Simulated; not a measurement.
Al0.5+, 12.5 electrons, occupied as [Ne] 3s2 3p(up 0.5, down 0) (fractional occupations, a model configuration). All-electron calculation, scalar-relativistic Kohn-Sham, r2SCAN, spin-polarised, spherical densities, finite nucleus; meta-GGA in the generalised Kohn-Sham scheme; Fermi nuclear charge, rms radius 3.061 fm. Program: a radial shooting solver on a logarithmic mesh with Libxc functionals.

Unscreened Slater integrals over Kohn-Sham orbitals (eV). They are taken over the spin-up orbitals.

integral     value
F0(3p,3p)   7.9799
F2(3p,3p)   4.0624
F0(3p,3s)   8.7589
G1(3p,3s)   5.6721
F0(3p,2p)   10.850
F2(3p,2p)   1.3761
G0(3p,2p)  0.54173
G2(3p,2p)  0.50836
F0(3p,2s)   10.801
G1(3p,2s)  0.42753
F0(3s,3s)   9.8402
F0(3s,2p)   13.084
G1(3s,2p)  0.76530
F0(3s,2s)   13.042
G0(3s,2s)  0.60235
F0(2p,2p)   41.712
F2(2p,2p)   19.022
F0(2p,2s)   40.428
G1(2p,2s)   24.244
F0(2s,2s)   39.653

Derived for the open shells (J is the average intra-shell exchange parameter used in DFT+U). 3p: J = F2/5 = 0.8125 eV.

Cost: the calculation behind this took 0.11 s (wall time) on one thread (processor not recorded).
